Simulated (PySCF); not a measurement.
Ga(F)(OH)2(SH2) (FGaH₄O₂S), SMILES S.[OH][Ga]([F])[OH] (of its parts, which are bonded in the computed structure), neutral, multiplicity 1. Atoms are numbered in the order given.

```xyz
9

Ga     0.4563     0.0012    -0.2766
F      0.7972     1.5722     0.4736
O      1.5583    -1.3645     0.0772
H      2.1708    -1.1718     0.7990
O     -0.4875     0.0314    -1.8057
H     -0.1605    -0.6000    -2.4593
S     -1.7457    -0.1822     1.1526
H     -1.5937     1.1430     1.3892
H     -2.3741     0.0208    -0.0313
```
Charge 0, spin multiplicity 1.

Geometry: B3LYP-D3(BJ)/def2-SVP. The structure was generated by enumeration; whether it is a known compound was not checked. Other conformers were not sampled.

All values below come from PBE/def2-TZVP in PySCF.

The molecule is in vacuum.

Q: Estimate the frontier levels, gap, dipole moment and polarisability. (The exact figures need the calculation; the answer reports its results.)

A: 
```yaml
highest_occupied_level: -6.87 eV
lowest_empty_level: -1.45 eV
orbital_gap: 5.43 eV
dipole_moment: 0.494 e·Å
quadrupole, principal values (traceless, Buckingham form, about the centre of nuclear charge): -10.14, 3.38, 6.76 D·Å
mean_static_polarisability: 56.1 bohr³ (8.31 Å³)
polarisability_principal_values: 49.5, 54.1, 64.6 bohr³
```
